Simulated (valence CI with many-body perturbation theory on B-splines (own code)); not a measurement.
## Forbidden lines of Fr LXXIV

Calculated by configuration interaction combined with many-body perturbation theory (CI+MBPT): four valence electrons over a frozen Dirac-Fock core [Ne], a basis of 11 s, 11 p, 9 d, 7 f, 5 g, 2 h, 1 i functions for each j, with the one-electron correlation potential Σ1, the two-electron term Σ2, the three-electron term Σ3, Breit, model QED; selected CI, second order for the rest (own B-spline code, finite nucleus).

The last digits are not significant, and no measured levels were compared; by estimate large intervals hold to a few tenths of a per cent, small ones and those within an open d or f shell to about a per cent.

Lines 1 to 13 of 13 in falling wavelength, among levels below 174.50 Ry, chosen from the decays that carry over 1 % of a level's rate. Wavelengths and rates use the calculated energies. Electric multipoles are in the length gauge, E1 and E2 with the static RPA response of the core. S is in atomic units (e²a₀⁴ for E2 and M2, e²a₀⁶ for E3), for M1 in squared Bohr magnetons. Weak lines are less certain than strong ones. Lines between different terms over intervals too small for the method are left out, as are lines whose strength nearly cancels.

Levels are named by their leading jj configuration (3d3/2^4 stands for four electrons in 3d with j = 3/2), which in mixed levels can hold well under half, so a name can repeat and another be missing. Letters in brackets count levels of one name in rising energy.

| λ vac (Å) | Upper | Lower | Type | A (s⁻¹) | S (a.u.) |
| --- | --- | --- | --- | --- | --- |
| 17.04 | (3s 3p1/2 3p3/2 3d5/2) J=4 [a] | (3s 3p1/2^2 3d5/2) J=3 | M1 | 2.23e+09 | 3.67e+00 |
| 16.59 | (3s 3p1/2 3p3/2 3d3/2) J=0 [a] | (3s 3p1/2^2 3d3/2) J=1 | M1 | 2.21e+09 | 3.75e-01 |
| 16.21 | (3s^2 3p3/2 3d5/2) J=4 | (3s^2 3p1/2 3d5/2) J=3 | M1 | 2.17e+09 | 3.08e+00 |
| 16.16 | (3s^2 3p3/2 3d5/2) J=4 | (3s^2 3p1/2 3d5/2) J=2 | E2 | 7.21e+07 | 6.38e-04 |
| 15.99 | (3s^2 3p1/2 3p3/2) J=1 | (3s^2 3p1/2^2) J=0 | M1 | 2.82e+09 | 1.28e+00 |
| 15.80 | (3s^2 3p3/2^2) J=2 | (3s^2 3p1/2 3p3/2) J=2 | M1 | 2.18e+09 | 1.59e+00 |
| 15.80 | (3s^2 3p3/2^2) J=2 | (3s^2 3p1/2 3p3/2) J=2 | E2 | 1.85e+08 | 8.13e-04 |
| 15.77 | (3s^2 3p1/2 3p3/2) J=2 | (3s^2 3p1/2^2) J=0 | E2 | 1.05e+08 | 4.55e-04 |
| 15.58 | (3s^2 3p3/2^2) J=2 | (3s^2 3p1/2 3p3/2) J=1 | M1 | 2.20e+09 | 1.54e+00 |
| 15.31 | (3s^2 3p3/2^2) J=0 | (3s^2 3p1/2 3p3/2) J=2 | E2 | 3.01e+08 | 2.27e-04 |
| 15.11 | (3s^2 3p3/2^2) J=0 | (3s^2 3p1/2 3p3/2) J=1 | M1 | 4.72e+09 | 6.03e-01 |
| 9.796 | (3s 3p1/2 3p3/2 3d3/2) J=4 | (3s^2 3p1/2 3p3/2) J=2 | E2 | 6.54e+08 | 4.74e-04 |
| 9.667 | (3s 3p1/2^2 3d3/2) J=2 | (3s^2 3p1/2^2) J=0 | E2 | 8.74e+08 | 3.29e-04 |

Run time: the run behind this needed 3.2 min of wall time on one thread of Arm Neoverse V2. The host was shared with other jobs.
